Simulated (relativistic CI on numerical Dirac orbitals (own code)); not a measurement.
# Line list: Forbidden lines, Fm⁹¹⁺

These numbers are calculated, not measured: Dirac-Coulomb-Breit CI, separate exchange-only KLI orbitals for each configuration, a model potential for QED, unscaled Slater integrals (own radial code, finite nucleus).

Configuration list (outside the closed core 1s2): 2s²2p⁵, 2s2p⁶, 2s²2p⁴3s, 2s²2p⁴3p, 2s²2p⁴3d, 2p⁶3s, 2p⁶3p, 2p⁶3d, 2s2p⁵3s, 2s2p⁵3p, 2s2p⁵3d, 2s²2p⁴4s, 2s²2p⁴4p, 2s²2p⁴4d, 2s²2p⁴4f, 2s²2p³3s². Levels of other configurations are missing.

```
λ vac (nm)              Lower                 Upper  Type   A (s⁻¹)        gf  Branching (%)
   0.05264  2s²2p⁵ ²P°3/2 [1]  2s²2p⁴4f ²D°5/2 [87]    E2  4.54e+13  1.13e-02            4.4
   0.05264  2s²2p⁵ ²P°3/2 [1]  2s²2p⁴4f ²D°3/2 [86]    E2  2.85e+13  4.73e-03            2.8
   0.05264  2s²2p⁵ ²P°3/2 [1]  2s²2p⁴4f ²F°7/2 [85]    E2  4.01e+13  1.33e-02            3.9
   0.05336  2s²2p⁵ ²P°3/2 [1]  2s²2p⁴4p ²P°3/2 [57]    E2  3.86e+12  6.59e-04            2.4
   0.05343  2s²2p⁵ ²P°3/2 [1]  2s²2p⁴3p ²D°5/2 [53]    E2  7.84e+12  2.01e-03            7.5
   0.05348  2s²2p⁵ ²P°3/2 [1]  2s²2p⁴3p ²F°7/2 [51]    E2  8.61e+12  2.95e-03           18.4
   0.05349  2s²2p⁵ ²P°3/2 [1]  2s²2p⁴3p ²D°3/2 [50]    E2  8.19e+12  1.40e-03           17.1
   0.05351  2s²2p⁵ ²P°3/2 [1]  2s²2p⁴3p ⁴D°5/2 [48]    E2  1.71e+12  4.40e-04            3.9
   0.06991  2s²2p⁵ ²P°3/2 [1]   2s²2p⁴3d ²F7/2 [21]    M2  1.44e+12  8.42e-04           61.9
   0.07189  2s²2p⁵ ²P°3/2 [1]  2s²2p⁴3p ²P°3/2 [13]    E2  1.06e+13  3.28e-03           20.4
   0.07192  2s²2p⁵ ²P°1/2 [2]  2s²2p⁴3p ²D°5/2 [56]    E2  2.99e+12  1.39e-03            3.0
   0.07194  2s²2p⁵ ²P°1/2 [2]  2s²2p⁴3p ²D°5/2 [53]    E2  3.32e+12  1.55e-03            3.2
   0.07196  2s²2p⁵ ²P°1/2 [2]  2s²2p⁴3p ²P°3/2 [52]    E2  5.42e+12  1.68e-03           11.5
   0.07221  2s²2p⁵ ²P°3/2 [1]  2s²2p⁴3p ²D°5/2 [11]    E2  3.30e+12  1.55e-03            8.2
   0.07222  2s²2p⁵ ²P°3/2 [1]  2s²2p⁴3p ⁴D°7/2 [10]    E2  3.20e+12  2.00e-03            7.9
   0.07956  2s²2p⁵ ²P°1/2 [2]  2s²2p⁴3p ²P°3/2 [33]    E2  3.26e+12  1.24e-03           31.0
   0.07968  2s²2p⁵ ²P°3/2 [1]   2s²2p⁴3p ²P°1/2 [9]    E2  7.58e+12  1.44e-03           90.8
   0.08000  2s²2p⁵ ²P°1/2 [2]  2s²2p⁴3p ²F°5/2 [32]    E2  5.92e+12  3.41e-03           83.8
   0.08018  2s²2p⁵ ²P°3/2 [1]   2s²2p⁴3p ⁴P°3/2 [8]    E2  2.96e+12  1.14e-03           67.7
   0.08019  2s²2p⁵ ²P°3/2 [1]   2s²2p⁴3p ²D°5/2 [7]    E2  1.03e+13  5.94e-03           97.4
```

Terms are leading LS components. Brackets give the number of a level in order of energy, since labels repeat. The list gives strong lines, with weight on those to low levels, among the lowest 192 of 205 levels, so that lines to higher ones, which can be the strongest, are missing. Levels whose partners in the same complex of configurations lie outside the list can be far off, and so can their lines. Rates are taken at the computed energies, electric ones in the length gauge.

At this charge energies of transitions that change n are usually good to better than 1 %, and those within a shell (Δn = 0) to a few per cent.

LS names give the leading component of a level, which can be under half, so a name can repeat, a term be missing and a line seem to break the LS rules.

Run time: the run behind this took 0.48 s (wall time) on one thread (processor not recorded).
